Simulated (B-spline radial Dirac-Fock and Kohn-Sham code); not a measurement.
**Th⁵⁺: non-radiative channels of the 1s vacancy**

System: Th⁵⁺, [Xe] 4f14 5d10 6s2 6p5.

Calculated with a radial B-spline solver, using independent-particle radiative and Coulomb Auger rates from relativistic LDA hole-state orbitals, with Dirac-Fock energies. Kinetic energies are configuration averages from the vacuum level; the two-hole energies are estimated from single-hole states. The rates lack the Breit term, which in heavy atoms raises K-L1L1 and K-L1L2.

```
transition  kinetic energy (eV)  width (meV)  share (%)
    K-L1L1              68321.5          191        9.6
    K-L1L2              69111.6          299       15.1
    K-L2L2              69800.2         21.2        1.1
    K-L1L3              72538.6          175        8.8
    K-L2L3              73261.3          387       19.5
    K-L3L3              76682.2          128        6.4
    K-L1M1              83794.6         78.0        3.9
    K-L1M2              84130.9         69.5        3.5
    K-L2M1              84568.0         49.1        2.5
    K-L1M3              84931.4         42.7        2.2
    K-L2M3              85709.3         79.6        4.0
    K-L1N1              87713.1         20.5        1.0
    K-L3M1              87965.8         27.8        1.4
    K-L3M2              88306.8         69.1        3.5
    K-L2N3              88861.9         20.0        1.0
    K-L3M3              89111.2         53.1        2.7
```

The listed channels hold 86 % of the non-radiative rate. Summed by principal shells, of 1.98 eV in all: KLL 60.5 %, KLM 26.2 %, KLN 6.7 %, KMM 2.7 %, KLO 1.6 %, KMN 1.4 %.
